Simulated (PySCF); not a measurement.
# Es⁵³⁺: ionisation energy

Es⁵³⁺ [Kr] 4d10 → Es⁵⁴⁺ [Kr] 4d9 [4d3/2^4 4d5/2^5, M_J = 5/2], as a difference of total energies. Computed with PySCF 2.14 in an uncontracted even-tempered set (16 s from 8.3 bohr⁻², ratio 2.8; 14 p from 11 bohr⁻², ratio 2.8; 9 d from 11 bohr⁻², ratio 2.8; 3 f from 47 bohr⁻², ratio 3), with the two-component X2C-1e Hamiltonian. Correlated levels: [Ar] 3d10 frozen; the 88 highest virtual spinors dropped. "Screened" scales the spin-orbit matrix elements by Boettger's factors to mimic the two-electron term; Breit and QED terms are absent.

```json
{"method": "GHF (spin-free)", "ionisation energy (eV)": "3328.2"}
{"method": "GMP2 (spin-free)", "ionisation energy (eV)": "3328.7"}
{"method": "GHF (screened spin-orbit)", "ionisation energy (eV)": "3293.5"}
{"method": "GMP2 (screened spin-orbit)", "ionisation energy (eV)": "3293.9"}
```

Breit and QED terms and the two-electron picture change are absent.

The spin-free rows lack the spin-orbit shift.

For comparison: 3294 ± 5 eV (theoretical estimate listed by NIST; NIST Atomic Spectra Database, ionization energies).
